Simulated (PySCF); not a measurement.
Delta-SCF ions had no search for a lower state. Excitations are Tamm–Dancoff values on a coarser integration grid. The basis has no diffuse functions, so Rydberg states are missing or too high.

# 1,12-(SH)2-para-carborane (charge 0, multiplicity 1)

Level of theory: CAM-B3LYP-D3(BJ)/def2-SVP // PBE0-D3(BJ)/def2-SVP run with PySCF 2.14.0.

```json
{
  "HOMO": "-8.70 eV",
  "dipole_moment": "1.07 D",
  "LUMO": "0.56 eV",
  "HOMO–LUMO gap": "9.26 eV",
  "S1 excitation (TDA)": "5.58 eV",
  "S1 oscillator strength": "0.000",
  "T1 excitation (TDA)": "5.04 eV",
  "S1–T1 gap (TDA)": "0.54 eV",
  "vertical ionisation energy (Delta-SCF)": "9.48 eV",
  "total_energy": "-30688.93 eV",
  "cost": "roughly 16 core-minutes"
}
```

```xyz
26

C     -0.6811     1.2441     0.6234
B      0.6157     1.5609    -0.4570
B     -0.5111    -1.4952     0.4151
B      1.0423    -0.8622     1.0083
B     -0.9397     0.9393    -1.0355
B      0.8876     0.8955     1.1674
B     -0.4720    -0.1716     1.5774
C      0.7769    -1.1726    -0.6493
B     -0.8149    -0.8087    -1.1899
B      0.5755     0.2167    -1.6024
B      1.7112     0.2072    -0.2364
B     -1.6131    -0.1231     0.2230
S     -1.4664     2.6599     1.4001
H     -2.6544     2.5093     0.7778
H      0.9262     2.6892    -0.6991
H     -0.8303    -2.6233     0.6545
H      1.7722    -1.5651     1.6437
H     -1.6637     1.6467    -1.6729
H      1.3949     1.5689     2.0160
H     -0.8838    -0.2018     2.6989
S      1.6362    -2.5332    -1.4464
H      1.4348    -3.4186    -0.4480
H     -1.3263    -1.4808    -2.0355
H      0.9858     0.2418    -2.7258
H      2.8889     0.2110    -0.4392
H     -2.7913    -0.1345     0.4315
```
Charge 0, spin multiplicity 1.
